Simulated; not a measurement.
The lanthanum ion La2+, 55 electrons, occupied as [Xe] 5d1 (the NIST ground configuration).

Method: scalar-relativistic Kohn-Sham, LDA (Slater exchange, Perdew-Zunger correlation), spin-polarised, spherical densities, point nucleus; open shells are filled with parallel spins first (spin-orbit coupling, left out, can overturn this in heavy ions); computed with a radial shooting solver on a logarithmic mesh with Libxc functionals.

Energy parts (hartree):
total: -8486.2428
kinetic: 8974.6683
electron-nucleus: -20517.8307
Hartree: 3253.2560
exchange-correlation: -196.3364

Orbitals (lengths in bohr, moments of r in powers of bohr; <r^-3> diverges for s and p1/2; r(90%) holds 90 % of the orbital's charge):
\begin{tabular}{lrrrrrr}
orbital & occ. & eigenvalue (hartree) & <r^-3> & r(90%) & <r^4> & <r^2> \\ \hline
1s up & 1 & -1423.122 & - & 0.0452 & 1.923e-06 & 0.0008550 \\
1s down & 1 & -1423.122 & - & 0.0452 & 1.923e-06 & 0.0008550 \\
2s up & 1 & -226.9852 & - & 0.166 & 0.0003194 & 0.01364 \\
2s down & 1 & -226.9841 & - & 0.166 & 0.0003194 & 0.01364 \\
2p up & 3 & -203.5894 & 7480 & 0.153 & 0.0002329 & 0.01085 \\
2p down & 3 & -203.5885 & 7480 & 0.153 & 0.0002329 & 0.01085 \\
3s up & 1 & -48.90484 & - & 0.419 & 0.01315 & 0.09318 \\
3s down & 1 & -48.90410 & - & 0.419 & 0.01314 & 0.09318 \\
3p up & 3 & -41.43334 & 1483 & 0.425 & 0.01372 & 0.09315 \\
3p down & 3 & -41.43255 & 1483 & 0.425 & 0.01372 & 0.09315 \\
3d up & 5 & -30.66992 & 203.7 & 0.407 & 0.01149 & 0.07981 \\
3d down & 5 & -30.66888 & 203.7 & 0.407 & 0.01149 & 0.07981 \\
4s up & 1 & -10.23990 & - & 0.941 & 0.3403 & 0.4834 \\
4s down & 1 & -10.23804 & - & 0.941 & 0.3403 & 0.4834 \\
4p up & 3 & -7.80776 & 318.8 & 1.01 & 0.4480 & 0.5469 \\
4p down & 3 & -7.80595 & 318.7 & 1.01 & 0.4478 & 0.5469 \\
4d up & 5 & -4.28773 & 35.71 & 1.16 & 0.7635 & 0.6843 \\
4d down & 5 & -4.28568 & 35.72 & 1.15 & 0.7620 & 0.6839 \\
4f up & 0 & -0.63886 & 3.713 & 2.00 & 8.103 & 1.742 \\
4f down & 0 & -0.63275 & 3.751 & 1.97 & 7.698 & 1.705 \\
5s up & 1 & -1.90764 & - & 2.23 & 10.71 & 2.704 \\
5s down & 1 & -1.89593 & - & 2.22 & 10.59 & 2.690 \\
5p up & 3 & -1.29607 & 47.73 & 2.61 & 19.84 & 3.623 \\
5p down & 3 & -1.28092 & 48.27 & 2.60 & 19.56 & 3.597 \\
5d up & 1 & -0.55537 & 2.966 & 3.88 & 95.84 & 7.658 \\
5d down & 0 & -0.53520 & 2.995 & 3.90 & 97.68 & 7.689 \\
6s up & 0 & -0.51044 & - & 5.22 & 323.4 & 15.09 \\
6s down & 0 & -0.49249 & - & 5.29 & 339.8 & 15.42 \\
6p up & 0 & -0.37108 & 8.089 & 6.27 & 666.9 & 21.58 \\
6p down & 0 & -0.35739 & 7.624 & 6.39 & 720.2 & 22.38 \\
6d up & 0 & -0.20361 & 0.5936 & 9.33 & 3243 & 47.29 \\
6d down & 0 & -0.19846 & 0.5531 & 9.54 & 3552 & 49.56 \\
\end{tabular}

The highest occupied level is 5d up at -15.112 eV. The configuration is held as typed, so some empty levels lie below it. Summed over all electrons, <r^2> = 47.44 bohr^2, which gives a Langevin (diamagnetic) susceptibility term of -37.6 x 10^-6 cm^3/mol. For comparison, the ionisation energy in NIST's Atomic Spectra Database is 19.177 eV (measured). In exact Kohn-Sham theory the highest level is minus the ionisation energy, but local and semilocal functionals leave it too shallow, through self-interaction and a potential that decays too fast; potentials with the right tail come closer.

Time and hardware: the calculation behind this took 0.27 s (wall time) on one thread (processor not recorded).
